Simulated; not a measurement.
Reactions of `C=N[SiH](O)[GaH2]`.

Computed with an electronic-structure code on PBE0-D4/def2-TZVP structures; ΔE is electronic, products minus reactants. CCSD(T)/CBS is the MP2 limit (def2-TZVPP, def2-QZVPP) plus CCSD(T) − MP2 in def2-TZVPP, frozen cores. This one scheme is used for every species, atoms too. Double bonds are as drawn, so ΔE can hold a change between cis and trans. Functionals use def2-TZVPP. Open shells (•) are unrestricted, without spin–orbit coupling. Spin–orbit coupling would lower the free atoms: a little for C, O, Si; clearly for Ga. For Br, Ga outer-core shells are correlated without core-valence functions, so the limit isn't a true one: a few kJ/mol of doubt a bond, and 10 to 20 or more in all where bonds break to atoms. Scalar relativity is left out up to krypton. One conformer a species, not always the lowest.

| reaction | CCSD(T)/CBS(def2) (kcal/mol) |
| --- | --- |
| `C=N[SiH](O)[GaH2]` + NH₃ → `C=N[SiH](N)O` + `[GaH3]` | -15.2 |
| `C=N[SiH](O)[GaH2]` + CH₄ → `C[SiH](O)[GaH2]` + `C=N` | 12.8 |
| `C=N[SiH](O)[GaH2]` + CH₃OH → `CO[SiH](O)[GaH2]` + `C=N` | ? |
| `C=N[SiH](O)[GaH2]` + `BB(C)O` → `C[SiH](O)[GaH2]` + `BB(O)N=C` | -4.1 |
| `C=N[SiH](O)[GaH2]` + `C[Si](C)(F)Br` → `C[Si](C)(F)[GaH2]` + `C=N[SiH](O)Br` | 1.5 |
| `C=N[SiH](O)[GaH2]` + H–F → `C=N[SiH](O)F` + `[GaH3]` | -36.4 |
| `C=N[SiH](O)[GaH2]` + `C=CCN` → `C=N[SiH](N)O` + `C=C[CH2][GaH2]` | -37.0 |
| `C=N[SiH](O)[GaH2]` + `NB(Cl)CF` → `FC[B](Cl)[GaH2]` + `C=N[SiH](N)O` | ? |
| `C=N[SiH](O)[GaH2]` → C• + Ga• + 6 H• + N• + O• + Si• | 887.3 |
| `C=N[SiH](O)[GaH2]` + `F/C=C(\F)Br` → `C=N[SiH](O)Br` + `F/C=[C](/F)[GaH2]` | ? |

**Question.** Fill in the missing values. (Best estimate.)

**Answer.** The program gave: `C=N[SiH](O)[GaH2]` + CH₃OH → `CO[SiH](O)[GaH2]` + `C=N`: -15.0 kcal/mol; `C=N[SiH](O)[GaH2]` + `NB(Cl)CF` → `FC[B](Cl)[GaH2]` + `C=N[SiH](N)O`: +13.6 kcal/mol; `C=N[SiH](O)[GaH2]` + `F/C=C(\F)Br` → `C=N[SiH](O)Br` + `F/C=[C](/F)[GaH2]`: -43.0 kcal/mol.

Largest T1 diagnostic: 0.014, for `BB(O)N=C`.

Wall-clock times of runs on species here (2 to 13 atoms): PBE0-D4/def2-TZVPP single point (22 runs), 0.15 to 9.5 s each on 2 to 4 threads, plus one NVIDIA H100 GPU for 2 of the runs; PBE0-D4/def2-TZVP vibrational analysis (18 runs), 1.2 s to 5.1 min each on 2 to 4 threads, plus one NVIDIA H100 GPU for 3 of the runs. They ran on various AMD EPYC, Arm Neoverse and Intel Xeon processors (where recorded). Some hosts and some GPUs were shared, and the program was a development build.
